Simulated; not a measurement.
Calculated with an electronic-structure code (gas phase, PBE0-D4/def2-TZVP geometries, no zero-point term in ΔE). CBS: MP2 limit from def2 TZ/QZ plus the TZ coupled-cluster correction, frozen cores. Functionals use def2-TZVPP. B3LYP here is the variant with VWN-RPA as its local correlation; programs differ in this. def2 core potentials past Kr. For Sb outer-core shells are correlated without core-valence functions, which leaves a few kJ/mol of doubt a bond. One conformer a species, not always the lowest.

Reaction (cleavage of the Si–Sb bond): `[CH3][Sb]([NH2])[SiH3]` + `C[NH][AlH][OH]` → `C[NH][AlH][O][SiH3]` + `[CH3][SbH][NH2]`

**Question.** Is it downhill or uphill in electronic energy at CCSD(T)/CBS, and by how much? (Estimate.)

**Answer.** The program gave: Downhill: ΔE = -19.7 kcal/mol.

**Question.** What do these levels give: PBE0-D4, ωB97X-V, ωB97M-V, B2PLYP, PBE, PBE0, B3LYP, SCS-MP2/def2-TZVPP, CCSD(T)/def2-TZVPP, MP2/def2-QZVPP, MP2/CBS(def2), CCSD/CBS(def2)? (An estimate is asked.)

**Answer.** The program gave: PBE0-D4 -16.9, ωB97X-V -20.9, ωB97M-V -20.8, B2PLYP -21.6, PBE -15.1, PBE0 -17.4, B3LYP -21.3, SCS-MP2/def2-TZVPP -22.7, CCSD(T)/def2-TZVPP -21.0, MP2/def2-QZVPP -20.1, MP2/CBS(def2) -19.3, CCSD/CBS(def2) -20.9 kcal/mol.

Largest T1 diagnostic among the species: 0.013.

From PBE to PBE0 (25 % exact exchange), in def2-TZVPP and without D4, ΔE moves by −2.3 kcal/mol. In def2-TZVPP, CCSD(T) changes the Hartree–Fock value by +7.4 kcal/mol (the triples alone add +1.3 kcal/mol) and MP2 changes it by +7.8 kcal/mol. The D4 term adds +0.9 kcal/mol with B3LYP and +0.5 kcal/mol with PBE0; it sums over pairs of atoms, weighted by their polarisabilities, and B3LYP, whose exchange is more repulsive, gets the larger term.

Wall times of runs on species here (9 to 13 atoms): PBE0-D4/def2-TZVPP single point (4 runs), 2.9 to 4.2 s each on 2 to 4 threads; B97M-V/def2-TZVPP single point (2 runs), 11 to 12 s each on 2 threads; PBE0-D4/def2-TZVP relaxation (4 runs), 22 s to 1.9 min each on 2 to 4 threads; CCSD(T)/def2-TZVPP single point (4 runs), 88 s to 4.8 min each on 2 to 4 threads. They ran on Arm Neoverse V1 or Arm Neoverse V2. The hosts were shared, and the program was a development build.
